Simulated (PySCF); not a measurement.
Excitations are Tamm–Dancoff values on a coarser integration grid. The basis has no diffuse functions, so Rydberg states are missing or too high.

Cartesian coordinates (Å):
```xyz
8

B      0.7877    -0.7380     0.2754
C      0.2380     0.4769    -0.2584
B     -0.8771    -0.2854     0.2331
O      0.6253     1.6131    -0.8535
H      1.6986    -1.4461     0.5234
H     -2.0351    -0.4210     0.4235
H     -0.2906    -1.3607     0.6944
H     -0.1468     2.1612    -1.0380
```
Charge 0, multiplicity 1.

Problem. What is the computed S1 excitation (TDA), brightest of the four lowest singlets (TDA), LUMO, HOMO and S1–T1 gap (TDA) (B3LYP-D3(BJ)/def2-TZVP run with PySCF 2.14.0)?

Solution. 
```json
{
  "S1 excitation (TDA)": "6.02 eV",
  "brightest of the four lowest singlets (TDA)": "6.34 eV",
  "LUMO": "-0.31 eV",
  "HOMO": "-7.04 eV",
  "S1–T1 gap (TDA)": "1.30 eV"
}
```
